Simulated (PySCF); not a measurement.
# Predicted spectroscopic data

[PySCF: geometry from GFN2-xTB; GIAO PBE0/pcSseg-1 shieldings; in vacuum; averaged over atoms made equivalent by symmetry, fast rotation or ring inversion; a single conformation; non-relativistic Hamiltonian]

Shifts are taken against calculated references (same method and geometry level): 1H (σ = 31.72 ppm) and 13C (σ = 186.93 ppm) against TMS. Where no couplings were computed, multiplicities follow the n + 1 count of equivalent neighbours, and m marks all less simple cases (inequivalent or close neighbours, rings, F or P nearby). Shifts are as computed. Against solution values, carbons near 30 ppm lie about +3 ppm off and those near 130 ppm about +5 ppm. Of 1211 compounds with measured shifts, 218 miss one by over three times the rms of a fit or turn the order of signals round; such compounds aren't used in these exercises.

**1.** SMILES CC#C/C=C/C(C#N)=C\[SiH3], C₈H₉NSi. 1H NMR (400 MHz, computed): δ 6.86 (q, 1H), 6.74 (d, 1H), 6.56 (d, 1H), 4.26 (d, 3H), 2.34 (s, 3H). 13C{1H} NMR (computed): δ 145.0 (CH), 143.4 (CH), 137.7 (C), 128.0 (CH), 121.8 (C), 111.0 (C), 85.7 (C), 6.5 (CH3).

**2.** `CC([C@H](C=C)O[SiH2]C#N)=O`, C₆H₉NO₂Si. 1H NMR (400 MHz, computed): δ 5.82 (m, 1H), 5.80 (m, 1H), 5.72 (m, 1H), 5.42 (d, 1H), 4.95 (d, 1H), 4.84 (d, 1H), 2.43 (s, 3H). 13C{1H} NMR (computed): δ 216.2, 147.2, 127.5, 127.1, 84.2, 25.6.

Timing: of two timed runs behind this (PBE0/pcSseg-1 NMR shielding; inputs of 19 atoms), the shorter took 50 s of wall time and the longer 1.8 min, on one thread of Arm Neoverse N1 or Arm Neoverse V2. The hosts were shared with other jobs, which can slow a run.
